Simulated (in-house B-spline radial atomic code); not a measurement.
Spin-orbit splittings of orbital energies (j = l + 1/2 less j = l - 1/2) and ratios of mean radii (lower j over upper j) along the 41-electron series, configuration [Kr] 4d5. Computed with a B-spline radial code for spherical atoms: Dirac-Hartree-Fock, average of the configuration, finite nuclei.

```tsv
ion	Z	splitting of 4d (eV)	radius ratio of 4d	splitting of 3p (eV)	radius ratio of 3p	splitting of 4p (eV)	radius ratio of 4p
Ho26+	67	10.289	0.98756	185.11	0.94415	50.788	0.95869
Er27+	68	11.229	0.98723	199.15	0.94243	55.206	0.9575
Tm28+	69	?	?	?	?	?	?
Yb29+	70	13.294	0.98653	229.83	0.93886	64.936	0.95504
Lu30+	71	14.425	0.98617	246.55	0.93702	70.279	0.95376
Hf31+	72	15.626	0.9858	264.26	0.93514	75.962	0.95244
Ta32+	73	16.898	0.98542	282.99	0.93322	82.003	0.9511
W33+	74	18.244	0.98504	302.79	0.93126	88.418	0.94972
Re34+	75	19.669	0.98465	323.73	0.92926	95.226	0.94832
Os35+	76	?	?	?	?	?	?
Ir36+	77	22.763	0.98384	369.19	0.92513	110.1	0.9454
Pt37+	78	24.438	0.98343	393.84	0.92299	118.21	0.94389
Au38+	79	26.204	0.98301	419.84	0.92081	126.79	0.94234
Hg39+	80	28.063	0.98258	447.27	0.91858	135.87	0.94076
Tl40+	81	30.019	0.98215	476.19	0.91631	145.48	0.93914
Pb41+	82	32.075	0.98171	506.66	0.91398	155.63	0.93748
Bi42+	83	34.235	0.98126	538.77	0.9116	166.35	0.93579
Po43+	84	36.501	0.9808	572.58	0.90918	177.68	0.93406
At44+	85	38.879	0.98034	608.2	0.9067	189.64	0.93228
Rn45+	86	41.371	0.97987	645.68	0.90416	202.26	0.93047
Fr46+	87	43.981	0.97939	685.14	0.90157	215.58	0.92861
Ra47+	88	?	?	?	?	?	?
Ac48+	89	49.571	0.97841	770.35	0.89622	244.43	0.92476
Th49+	90	52.559	0.97791	816.28	0.89345	260.03	0.92277
```

(1) Fill in the row of Tm28+.

(2) Fill in the row of Os35+.

(3) Fill in the row of Ra47+.

(4) With what power of Z does the column «splitting of 4p (eV)» change over this range?

Results:

(1) splitting of 4d (eV): 12.23; radius ratio of 4d: 0.98688; splitting of 3p (eV): 214.04; radius ratio of 3p: 0.94066; splitting of 4p (eV): 59.917; radius ratio of 4p: 0.95629.

(2) splitting of 4d (eV): 21.174; radius ratio of 4d: 0.98425; splitting of 3p (eV): 345.84; radius ratio of 3p: 0.92722; splitting of 4p (eV): 102.45; radius ratio of 4p: 0.94687.

(3) splitting of 4d (eV): 46.713; radius ratio of 4d: 0.97891; splitting of 3p (eV): 726.65; radius ratio of 3p: 0.89893; splitting of 4p (eV): 229.62; radius ratio of 4p: 0.92671.

(4) A fit of the logarithm of its size against log Z from Z = 67 to 90 has slope 5.52. An unscreened hydrogenic electron would give 4 at low Z; screening and relativity both raise the apparent power.

Timing: 24 timed runs behind this needed 0.33 to 1.2 s of wall time each (median 0.73 s), on one thread (processor not recorded).
